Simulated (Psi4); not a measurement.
C₆H₁₃N₂, charge -1, singlet, geometry from GFN2-xTB (a state made from the parent by changing its charge) (a gas-phase anion, which may not be bound at this level), with bond 10-1 at 1.3 times its length; Psi4 1.11 with M06-2X/STO-3G.

Here is a job for Psi4.
```
memory 2 GB

molecule {
-1 1
  C     2.74901732    0.20059176    0.47162256
  C     1.37774268    0.30187835   -0.19698174
  N     1.43394256    0.84588122   -1.38567019
  N     0.42742750   -0.18797426    0.57377218
  C    -0.95517514   -0.23427438    0.19940476
  C    -1.23936253   -1.11618671   -1.04288859
  C    -1.68995621   -0.88282262    1.39404339
  C    -1.59192643    1.16107376   -0.02318718
  H     3.24721346    1.16939265    0.45257520
  H     3.56177923   -0.72447388   -0.23118552
  H     2.62929872   -0.13432790    1.49938523
  H     0.51490875    0.90487194   -1.83189238
  H    -0.74286950   -0.70879924   -1.91961954
  H    -0.84751480   -2.11733855   -0.87003258
  H    -2.31175744   -1.18233958   -1.24188820
  H    -1.52967732   -0.28320210    2.28691874
  H    -2.76178115   -0.96483134    1.20403838
  H    -1.28175581   -1.87421361    1.57561228
  H    -1.11246292    1.66920956   -0.85564952
  H    -2.66195125    1.07727425   -0.22825414
  H    -1.44749812    1.76839117    0.86901238
}

set basis sto-3g
set dft_spherical_points 110

energy('m06-2x')
print_variables()
```

What the program printed (banner, timings and long lists left out):

```
   => Loading Basis Set <=

    Name: STO-3G
    Role: ORBITAL
    Keyword: BASIS

         ---------------------------------------------------------
                                   SCF
               by Justin Turney, Rob Parrish, Andy Simmonett
                          and Daniel G. A. Smith
                              RKS Reference
         ---------------------------------------------------------

  ==> Geometry <==

    Molecular point group: c1
    Full point group: C1

    Geometry (in Angstrom), charge = -1, multiplicity = 1:

       Center              X                  Y                   Z               Mass
    ------------   -----------------  -----------------  -----------------  -----------------
         C            2.704035585401     0.192064528083     0.480731926571    12.000000000000
         C            1.332760945401     0.293351118083    -0.187872373429    12.000000000000
         N            1.388960825401     0.837353988083    -1.376560823429    14.003074004430
         N            0.382445765401    -0.196501491917     0.582881546571    14.003074004430
         C           -1.000156874599    -0.242801611917     0.208514126571    12.000000000000
         C           -1.284344264599    -1.124713941917    -1.033779223429    12.000000000000
         C           -1.734937944599    -0.891349851917     1.403152756571    12.000000000000
         C           -1.636908164599     1.152546528083    -0.014077813429    12.000000000000
         H            3.202231725401     1.160865418083     0.461684566571     1.007825032230
         H            3.516797495401    -0.733001111917    -0.222076153429     1.007825032230
         H            2.584316985401    -0.142855131917     1.508494596571     1.007825032230
         H            0.469927015401     0.896344708083    -1.822783013429     1.007825032230
         H           -0.787851234599    -0.717326471917    -1.910510173429     1.007825032230
         H           -0.892496534599    -2.125865781917    -0.860923213429     1.007825032230
         H           -2.356739174599    -1.190866811917    -1.232778833429     1.007825032230
         H           -1.574659054599    -0.291729331917     2.296028106571     1.007825032230
         H           -2.806762884599    -0.973358571917     1.213147746571     1.007825032230
         H           -1.326737544599    -1.882740841917     1.584721646571     1.007825032230
[...]
   @DF-RKS iter   3:  -341.47187691395197   -6.69542e-02   8.26817e-04 DIIS/ADIIS
   @DF-RKS iter   4:  -341.47281698810980   -9.40074e-04   4.64578e-04 DIIS/ADIIS
   @DF-RKS iter   5:  -341.47317533375957   -3.58346e-04   9.63246e-05 DIIS
   @DF-RKS iter   6:  -341.47319351689032   -1.81831e-05   2.21645e-05 DIIS
   @DF-RKS iter   7:  -341.47319444392434   -9.27034e-07   3.67055e-06 DIIS
   @DF-RKS iter   8:  -341.47319448615508   -4.22307e-08   8.73195e-07 DIIS
  Energy and wave function converged.

  ==> Post-Iterations <==

   Electrons on quadrature grid:
      Ntotal   =   63.9968866081 ; deviation = -3.113e-03

    Orbital Energies [Eh]
    ---------------------

    Doubly Occupied:

[...]
    Virtual:

[...]
    Final Occupation by Irrep:
              A
    DOCC [    32 ]
    NA   [    32 ]
    NB   [    32 ]

  @DF-RKS Final Energy:  -341.47319448615508

   => Energetics <=

    Nuclear Repulsion Energy =            391.8627311625884317
    One-Electron Energy =               -1253.5579933041790355
    Two-Electron Energy =                 545.2454461304805591
    DFT Exchange-Correlation Energy =     -25.0233784750451278
    Empirical Dispersion Energy =           0.0000000000000000
    VV10 Nonlocal Energy =                  0.0000000000000000
    Total Energy =                       -341.4731944861551369

Computation Completed

Properties will be evaluated at   0.000000,   0.000000,   0.000000 [a0]

Properties computed using the SCF density matrix

 Multipole Moments:

 ------------------------------------------------------------------------------------
     Multipole            Electronic (a.u.)      Nuclear  (a.u.)        Total (a.u.)
 ------------------------------------------------------------------------------------

 L = 1.  Multiply by 2.5417464519 to convert [e a0] to [Debye]
 Dipole X            :          3.2572876           -5.0007612           -1.7434737
 Dipole Y            :          1.0430966           -1.4186033           -0.3755067
 Dipole Z            :         -0.3189432            0.7780070            0.4590638
 Magnitude           :                                                    1.8415877

 ------------------------------------------------------------------------------------

  Variable Map:
  ----------------------------------------------------------------------------
[...]
  Array Variable Map:
  ----------------------------------------------------------------------------
[...]
[...]
```
